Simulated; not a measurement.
Reactions of `C[SiH2][SiH2][AsH2]`.

Program: an electronic-structure code. Geometries: PBE0-D4/def2-TZVP. ΔE: electronic, gas phase. CCSD(T)/CBS adds triple-zeta CCSD(T) − MP2 to the extrapolated MP2 energy (def2 sets, frozen cores). This one scheme is used for every species. DFT in def2-TZVPP. For As, Ga outer-core shells are correlated without core-valence functions, which leaves a few kJ/mol of doubt a bond. Scalar relativity is left out up to krypton. Each species was taken in one conformer, which may not be the lowest.

```
                                                               reaction  ωB97M-V (kJ/mol)  HF/CBS(def2) (kJ/mol)  B2PLYP (kJ/mol)  r2SCAN-D4 (kJ/mol)  CCSD(T)/CBS(def2) (kJ/mol)
      `C[SiH2][SiH2][AsH2]` + `N=CF` → `C[SiH2]/N=C/F` + `[SiH3][AsH2]`               -55                    -72              -58                 -48                         -49
    `C[SiH2][SiH2][AsH2]` + `[GaH3]` → `C[SiH2][GaH2]` + `[SiH3][AsH2]`                -9                    -13              -12                  -7                         -10
`C[SiH2][SiH2][AsH2]` + `O[SiH2]F` → `C[SiH2]O[SiH2]F` + `[SiH3][AsH2]`              -111                   -142             -114                -102                        -107
          `C[SiH2][SiH2][AsH2]` + `CBN` → `CBN[SiH2]C` + `[SiH3][AsH2]`               -43                    -56              -40                 -32                         -39
    `C[SiH2][SiH2][AsH2]` + `OB(O)S` → `C[SiH2]SB(O)O` + `[SiH3][AsH2]`               -71                    -74              -67                 -65                         -66
            `C[SiH2][SiH2][AsH2]` + `PS` → `C[SiH2]SP` + `[SiH3][AsH2]`               -63                    -66              -60                 -57                         -60
              `C[SiH2][SiH2][AsH2]` + H₂S → `C[SiH2][SiH2]S` + `[AsH3]`               -25                    -30              -24                 -24                         -21
```

Largest T1 diagnostic: 0.013, for `N=CF`.

Wall times of runs on species here (3 to 15 atoms): PBE0-D4/def2-TZVPP single point (17 runs), 0.25 to 6 s each on 2 to 4 threads, plus one NVIDIA H100 GPU for one of the runs; B97M-V/def2-TZVPP single point (15 runs), 0.55 to 17 s each on 2 to 4 threads; PBE0-D4/def2-TZVP relaxation (17 runs), 0.6 s to 4 min each on 2 to 4 threads, plus one NVIDIA H100 GPU for one of the runs; PBE0-D4/def2-TZVP vibrational analysis (15 runs), 2.9 s to 4.7 min each on 2 to 4 threads. They ran on various AMD EPYC, Arm Neoverse and Intel Xeon processors (where recorded). Some hosts and some GPUs were shared, and the program was a development build.
